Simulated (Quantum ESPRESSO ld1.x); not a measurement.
Input file for ld1.x (Quantum ESPRESSO 7.5):

```
 &input
    zed=35.0,
    iswitch=1,
    rel=2,
    dft='RXC-VWN',
    config='[Ne] 3s1 3p0 4s0',
    rel_dist='average',
    verbosity='high',
    lsmall=.true.,
    prefix='ld1',
    max_out_wfc=37,
    file_charge='ld1.rho',
 /
```

It prints (banner and zero overlaps left out):

```
     Program LD1 v.7.5 starts

     --------------------------- All-electron run ----------------------------

     dirac relativistic calculation

     atomic number is 35.00
     dft =RXC-VWN   lsd =0 sic =0 latt =0  beta=0.20 tr2=1.0E-14
     Exchange-correlation= RXC-VWN
                           (   3   2   0   0   0   0   0)
     mesh =2021 r(mesh) =  99.94819 a.u. xmin = -8.00 dx = 0.00800
     1 Ry =  13.60569312 eV, c = 137.03599908

     n l j   nl                  e(Ry)          e(Ha)          e(eV)
     Spin orbit split results
     1 0 0.5 1S 1( 2.00)   -1056.683090443    -528.341545221 -14376.9058568
     2 0 0.5 2S 1( 2.00)    -205.450853191    -102.725426595  -2795.3012604
     2 1 0.5 2P 1( 2.00)    -194.024788224     -97.012394112  -2639.8417268
     2 1 1.5 2P 1( 4.00)    -190.422203238     -95.211101619  -2590.8260611
     3 0 0.5 3S 1( 1.00)     -80.489240387     -40.244620194  -1095.1119044
     3 1 0.5 3P 1( 0.00)     -76.733356932     -38.366678466  -1044.0105067
     3 1 1.5 3P 1( 0.00)     -75.866706283     -37.933353142  -1032.2191239
     4 0 0.5 4S 1( 0.00)     -42.528371032     -21.264185516   -578.6279653
     Averaged results
     1 0     1S 1( 2.00)   -1056.683090443    -528.341545221 -14376.9058568
     2 0     2S 1( 2.00)    -205.450853191    -102.725426595  -2795.3012604
     2 1     2P 1( 6.00)    -191.623064900     -95.811532450  -2607.1646163
     3 0     3S 1( 1.00)     -80.489240387     -40.244620194  -1095.1119044
     3 1     3P 1( 0.00)     -76.155589833     -38.077794917  -1036.1495849
     4 0     4S 1( 0.00)     -42.528371032     -21.264185516   -578.6279653

     final scf error:  8.5E-15 reached in  13 iterations

     Etot =   -4449.389211 Ry,   -2224.694605 Ha,  -60537.024187 eV

     Ekin =    4567.386896 Ry,    2283.693448 Ha,   62142.464482 eV
     Encl =   -9637.983122 Ry,   -4818.991561 Ha, -131131.440687 eV
     Eh   =     726.303102 Ry,     363.151551 Ha,    9881.857113 eV
     Exc  =    -105.096086 Ry,     -52.548043 Ha,   -1429.905096 eV
```

Run on one thread of a shared host, so times are rough (Intel(R) Xeon(R) Processor @ 2.60GHz): 0.36 s of CPU time, 1.4 s wall, 13 iterations on 2021 mesh points.
